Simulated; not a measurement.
Species: Tl+. Configuration: [Kr] 4d10 4f14 5s2 5p5.5 5d10 6s2 6d0.5 (fractional occupations, a model configuration). Calculated with a radial shooting solver on a logarithmic mesh with Libxc functionals: Dirac Kohn-Sham, XLYP, spin-unpolarised, spherical densities, point nucleus; open shells fill j = l - 1/2 first.

Normalised radial functions P(r) = r R(r) (large component), r in bohr:

```
   r/bohr * 4f7/2, o 6s1/2, + 6d5/2 (the largest magnitude, 1.48, reaches the edge; | marks zero, & curves that meet)
 0.001667                             &o
 0.002314                             &o
 0.003213                             &o
  0.00446                             &o
 0.006192                             &o
 0.008664                             &o
  0.01203                             &o
   0.0167                             &
  0.02318                            o&
  0.03217                           o &
  0.04502                           o +*
   0.0625                            o|&
  0.08676                             |&  *
   0.1204                             |+ o    *
   0.1685                             + o           *
    0.234                           o+|                     *
   0.3248                         o + |                          *
   0.4509                            +o                         *
   0.6259                             |+    o            *
   0.8758                             |  + o    *
    1.216                        o    |  +*
    1.688                o            +*
    2.343                o         +  *
    3.252                     o +     *
    4.551                     +    o  *
    6.318                      +     o*
    8.771                        +    &
    12.18                           + &
     16.9                             &
```

4f7/2: eigenvalue -124.64 eV, 0 radial nodes, <r> = 0.471 bohr, 90 % of the charge inside 0.750 bohr. 6s1/2: eigenvalue -19.024 eV, 5 radial nodes at r = 0.0190, 0.0767, 0.198, 0.446, 1.04 bohr, <r> = 2.32 bohr, 90 % of the charge inside 3.38 bohr. 6d5/2 (empty): eigenvalue -3.508 eV, 3 radial nodes at r = 0.188, 0.534, 1.77 bohr, <r> = 5.99 bohr, 90 % of the charge inside 9.04 bohr.

Time and hardware: the calculation behind this took 0.23 s on one thread (processor not recorded).
